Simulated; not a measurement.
`C=C[Si](N)([SiH3])[SiH3]` + `CC[SiH2]N` → `C=C[SiH](N)CC` + `N[SiH]([SiH3])[SiH3]`  (formal exchange of groups at a C–Si bond)

Calculated with an electronic-structure code (gas phase, PBE0-D4/def2-TZVP geometries, no zero-point term in ΔE). CBS: MP2 limit from def2 TZ/QZ plus the TZ coupled-cluster correction, frozen cores. Functionals use def2-TZVPP. B3LYP here is the variant with VWN-RPA as its local correlation; programs differ in this. HSE06 is defined as in plane-wave codes. One conformer a species, not always the lowest.

```
             level  ΔE (kcal/mol)  difference from CCSD(T)/CBS
         revPBE-D4            0.8                          0.6
         r2SCAN-D4            0.5                          0.3
            B97M-V            0.2                          0.0
           PBE0-D4            0.5                          0.3
          B3LYP-D4            0.6                          0.4
        r2SCANh-D4            0.4                          0.2
          HSE06-D4            0.5                          0.3
      CAM-B3LYP-D4            0.3                          0.1
           ωB97M-V            0.1                         -0.1
            B2PLYP            0.3                          0.1
          PBE-QIDH            0.3                          0.1
               PBE            0.4                          0.2
              BLYP            0.3                          0.1
             HSE06            0.2                          0.0
           LC-ωPBE            0.0                         -0.2
SCS-MP2/def2-TZVPP            0.5                          0.3
       CCSD(T)/CBS            0.2                            0
```

Largest T1 diagnostic among the species: 0.013.

Leaving LDA and LC-ωPBE aside and taking each functional with its dispersion term where it has one, the values, not all of them listed here, spread over 0.8 kcal/mol, from ωB97X-V to BLYP-D4.

CCSD(T)/CBS has its own doubt, a few kJ/mol and more with outer-core shells, so smaller differences from it don't rank the levels.

Wall-clock times of runs on species here (13 to 17 atoms): BLYP-D4/def2-TZVPP single point (4 runs), 0.85 to 2.6 s each on 2 to 4 threads, plus one NVIDIA H100 GPU for 2 of the runs; PBE-D4/def2-TZVPP single point (4 runs), 1.1 to 3.1 s each on 2 to 4 threads, plus one NVIDIA H100 GPU for 2 of the runs; wB97X-V/def2-TZVPP single point (4 runs), 2.6 to 7.5 s each on 2 to 4 threads, plus one NVIDIA H100 GPU for 2 of the runs; PBE0-D4/def2-TZVP vibrational analysis (2 runs), 63 s to 2.2 min each on 4 threads. They ran on various AMD EPYC and Arm Neoverse processors (where recorded). Some hosts and some GPUs were shared, and the program was a development build.
